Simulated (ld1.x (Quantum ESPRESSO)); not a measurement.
Scattering properties, TM potential for U

```json
{
 "Element": "U (Z = 92)",
 "Generator": "ld1.x (Quantum ESPRESSO) 7.5",
 "Type": "norm-conserving Troullier–Martins (Kleinman–Bylander form)",
 "Functional": "revPBE",
 "Relativity": "scalar-relativistic",
 "Frozen core": "[Xe] 4f14 5d10 6s2",
 "Valence charge": "12",
 "Reference configuration": "5f2 6p6 6d2 7s2 7p0",
 "Partial waves": "7s (bound): rc 2.50 bohr; 6d (bound): rc 3.40 bohr; 5f (bound): rc 1.40 bohr; 6p (bound): rc 3.15 bohr",
 "Local potential": "the p channel",
 "Core correction": "none"
}
```

The phase is arctan(r·u′/u) with u = r·R(r), unwrapped; energies in Ry, scanned from -4 to 5 Ry. A pole is an energy at which the radial function vanishes at the test radius. The pseudo phase is shifted by a multiple of π to meet the all-electron one at the reference energy, and phase errors are pseudo minus all-electron; the curves can meet again beyond the range given. Levels narrower than the energy grid can be missing from the lists of poles.

```csv
channel,radius (bohr),reference energy (Ry),"poles, all-electron","poles, pseudo",unbroken range about the reference energy with phases within 0.05 rad,phase error 1 Ry above the reference energy (rad)
s,3.70,-0.33,"-3.70, 0.80","-1.15, 0.90, 4.93",-0.9 to 1.9,+0.016
p,3.70,-1.86,"-1.81, 1.96","-1.81, 1.42",below -0.4,-0.012
d,3.70,-0.23,"0.17, 3.81","0.16, 3.31",below 1.1,-0.018
f,3.70,-0.46,"-0.44, 2.36","-0.44, 2.33",below 0.6,-0.033
```

Note: ghost state, extra bound levels that the all-electron valence spectrum of the same l lacks: s at -15.9 eV. A true bound ghost makes a file unfit for plane-wave use.

Phases in the s channel:

```json
{"E (Ry)": "-4.00", "all-electron": "1.417", "pseudo": "1.421"}
{"E (Ry)": "-3.76", "all-electron": "1.373", "pseudo": "1.416"}
{"E (Ry)": "-3.52", "all-electron": "-1.723", "pseudo": "1.409"}
{"E (Ry)": "-3.28", "all-electron": "-1.734", "pseudo": "1.401"}
{"E (Ry)": "-3.04", "all-electron": "-1.744", "pseudo": "1.392"}
{"E (Ry)": "-2.80", "all-electron": "-1.755", "pseudo": "1.382"}
{"E (Ry)": "-2.56", "all-electron": "-1.767", "pseudo": "1.369"}
{"E (Ry)": "-2.32", "all-electron": "-1.781", "pseudo": "1.353"}
{"E (Ry)": "-2.08", "all-electron": "-1.799", "pseudo": "1.333"}
{"E (Ry)": "-1.84", "all-electron": "-1.822", "pseudo": "1.307"}
{"E (Ry)": "-1.60", "all-electron": "-1.853", "pseudo": "1.267"}
{"E (Ry)": "-1.36", "all-electron": "-1.897", "pseudo": "1.188"}
{"E (Ry)": "-1.12", "all-electron": "-1.967", "pseudo": "-1.789"}
{"E (Ry)": "-0.88", "all-electron": "-2.095", "pseudo": "-2.055"}
{"E (Ry)": "-0.64", "all-electron": "-2.393", "pseudo": "-2.371"}
{"E (Ry)": "-0.40", "all-electron": "-3.229", "pseudo": "-3.227"}
{"E (Ry)": "-0.16", "all-electron": "-4.118", "pseudo": "-4.112"}
{"E (Ry)": "0.08", "all-electron": "-4.442", "pseudo": "-4.431"}
{"E (Ry)": "0.32", "all-electron": "-4.581", "pseudo": "-4.568"}
{"E (Ry)": "0.56", "all-electron": "-4.660", "pseudo": "-4.645"}
{"E (Ry)": "0.80", "all-electron": "-4.713", "pseudo": "-4.696"}
{"E (Ry)": "1.04", "all-electron": "-4.755", "pseudo": "-4.735"}
{"E (Ry)": "1.28", "all-electron": "-4.793", "pseudo": "-4.768"}
{"E (Ry)": "1.52", "all-electron": "-4.830", "pseudo": "-4.800"}
{"E (Ry)": "1.76", "all-electron": "-4.872", "pseudo": "-4.832"}
{"E (Ry)": "2.00", "all-electron": "-4.926", "pseudo": "-4.870"}
{"E (Ry)": "2.24", "all-electron": "-5.003", "pseudo": "-4.917"}
{"E (Ry)": "2.48", "all-electron": "-5.136", "pseudo": "-4.986"}
{"E (Ry)": "2.72", "all-electron": "-5.425", "pseudo": "-5.105"}
{"E (Ry)": "2.96", "all-electron": "-6.186", "pseudo": "-5.369"}
{"E (Ry)": "3.20", "all-electron": "-7.073", "pseudo": "-6.144"}
{"E (Ry)": "3.44", "all-electron": "-7.429", "pseudo": "-7.130"}
{"E (Ry)": "3.68", "all-electron": "-7.580", "pseudo": "-7.490"}
{"E (Ry)": "3.92", "all-electron": "-7.662", "pseudo": "-7.636"}
{"E (Ry)": "4.16", "all-electron": "-7.714", "pseudo": "-7.716"}
{"E (Ry)": "4.40", "all-electron": "-7.750", "pseudo": "-7.769"}
{"E (Ry)": "4.64", "all-electron": "-7.777", "pseudo": "-7.810"}
{"E (Ry)": "4.88", "all-electron": "-7.799", "pseudo": "-7.846"}
```

The phases are scanned on a grid, which can step over a narrow ghost, so a range of agreement may be shorter than given.

Run time: the calculation behind this took 4.3 s (wall time) on one thread (processor not recorded).
